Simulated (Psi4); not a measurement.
Input for Psi4:
```
memory 2 GB

molecule {
0 1
  B     0.18569128    0.27107935    0.52998451
  F     0.68811954    0.13065850    1.75791099
  C    -0.04196034   -1.03982700   -0.35050706
  C    -0.62120407   -0.78609412   -1.74451260
  H    -0.70078725   -1.72130863    0.19283156
  H     0.90825001   -1.57014191   -0.44824823
  H     0.04229961   -0.15000317   -2.32831376
  H    -1.59505917   -0.30383066   -1.67594999
  H    -0.74823414   -1.72181337   -2.28398637
  O    -0.07642209    1.52907780    0.16874605
  H    -0.43763813    1.65867881   -0.70730512
}

set basis def2-svp
set freeze_core true

energy('fno-ccsd(t)')
print_variables()
```

Question: What does this run give for the coupled-cluster correlation energy (without the perturbative part), total energy, MP2 correlation energy, number of basis functions?

Answer: 
```json
{
  "coupled-cluster correlation energy (without the perturbative part)": "-0.7799 Eh",
  "total_energy": "-278.9345 Eh",
  "MP2 correlation energy": "-0.7382 Eh",
  "number_of_basis_functions": "100"
}
```

Question: Roughly what does it cost on one core?

Answer: very roughly 100 core-seconds.
